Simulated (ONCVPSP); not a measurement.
indium: ONCV pseudisation with PBEsol, scalar-relativistic reference atom.

Input for ONCVPSP 4.0.1:

```
# ATOM AND REFERENCE CONFIGURATION
# atsym  z   nc   nv     iexc    psfile
  In 49.00    9    2  -116133      upf
#
#   n    l    f
    1    0    2.00
    2    0    2.00
    2    1    6.00
    3    0    2.00
    3    1    6.00
    3    2   10.00
    4    0    2.00
    4    1    6.00
    4    2   10.00
    5    0    2.00
    5    1    1.00
#
# PSEUDOPOTENTIAL AND OPTIMIZATION
# lmax
    1
#
#   l,   rc,      ep,       ncon, nbas, qcut
    0    1.60    0.00    4    9    4.20
    1    2.75    0.00    3    7    2.80
#
# LOCAL POTENTIAL
# lloc, lpopt,  rc(5),   dvloc0
    4    5    1.50    0.00
#
# VANDERBILT-KLEINMAN-BYLANDER PROJECTORs
# l, nproj, debl
    0    2    1.40
    1    2    3.40
#
# MODEL CORE CHARGE
# icmod, fcfact, rcfact
    2    0.75    0.70
#
# LOG DERIVATIVE ANALYSIS
# epsh1, epsh2, depsh
   -2.00    5.00    0.02
#
# OUTPUT GRID
# rlmax, drl
    6.00    0.01
#
# TEST CONFIGURATIONS
# ncnf
    4
# nvcnf
#   n    l    f
    2
    5    0    2.00
    5    1    0.00
#
    2
    5    0    1.00
    5    1    0.00
#
    2
    5    0    2.00
    5    1    0.50
#
    2
    5    0    1.00
    5    1    2.00
#
```

Command:

```bash
oncvpsp.x < In.dat > In.out
```

The program printed (shortened: citation, most of the input echo, consistency checks and plot data are left out):

```
ONCVPSP  (Optimized Norm-Conservinng Vanderbilt PSeudopotential)
scalar-relativistic version 4.0.1

#   n    l    f        energy (Ha)
    1    0    2.00    -1.0194076E+03
    2    0    2.00    -1.5264411E+02
    2    1    6.00    -1.3702983E+02
    3    0    2.00    -2.8956103E+01
    3    1    6.00    -2.3843689E+01
    3    2   10.00    -1.5901079E+01
    4    0    2.00    -4.3917621E+00
    4    1    6.00    -2.8671388E+00
    4    2   10.00    -6.8321115E-01
    5    0    2.00    -3.0339436E-01
    5    1    1.00    -9.2565095E-02

Reference configufation results
  iterations    23
  all-electron total energy (Ha)   -5.87895926D+03

Begin loop to  construct optimized pseudo wave functions
and semi-local pseudopoentials for all angular momenta

   Wellstate for l =  0  n =  6
     eigenvalue =   1.0966
     asymptotic potential =   1.5966
     half-point radius =  3.4211

Calculating optimized projector #   1

 for l=   0

    Fraction of norm inside rc  0.115574
    Optimizing pswf for qcut=   4.21 a_B^-1,  ecut=   8.86 Ha

optimize: ERROR ps0norm > uunorm, code will stop
```

The run stopped because the continuity conditions at rc already need more norm inside rc than the all-electron wave has, so norm conservation cannot be met.

The run took about 0.34 s on one core of a shared server CPU.
